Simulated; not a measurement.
Values are calculated unless marked as measured or tabulated.
Species: Nd XXXV. Configuration: [Ar] 3d7.5 4f0.5 (fractional occupations, a model configuration). Level of theory: scalar-relativistic Kohn-Sham, B86b exchange with PBE correlation, spin-polarised, spherical densities, point nucleus; open shells are filled with parallel spins first (spin-orbit coupling, left out, can overturn this in heavy ions) (a radial shooting solver on a logarithmic mesh with Libxc functionals).

Normalised radial functions P(r) = r R(r), r in bohr:

```
   r/bohr * 3s up, o 3p up, + 4f up (the largest magnitude, 2.24, reaches the edge; | marks zero, & curves that meet)
 0.002165                             &   *
 0.003104                             &     *
 0.004449                             +o     *
 0.006377                             +o      *
 0.009067                             + o      *
    0.013                             +   o    *
  0.01863                             +      &
   0.0267                             + *       o
  0.03796                       *     +             o
  0.05441               *             +               o
  0.07799              *              |+         o
   0.1118                         *  o| +
   0.1602           o                 |     +         *
   0.2278   o                         |          +               *
   0.3266         o                   |                +   *
   0.4681                     o       |      *           +
   0.6709                            o|*          +
    0.954                             &   +
    1.367                             &
```

3s up: eigenvalue -2848.9 eV, 2 radial nodes at r = 0.0293, 0.121 bohr, <r> = 0.257 bohr, 90 % of the charge inside 0.376 bohr. 3p up: eigenvalue -2616.3 eV, 1 radial node at r = 0.108 bohr, <r> = 0.254 bohr, 90 % of the charge inside 0.377 bohr. 4f up: eigenvalue -1067.5 eV, 0 radial nodes, <r> = 0.475 bohr, 90 % of the charge inside 0.697 bohr.

Time and hardware: the calculation behind this needed 0.17 s (wall time) on one thread (processor not recorded).
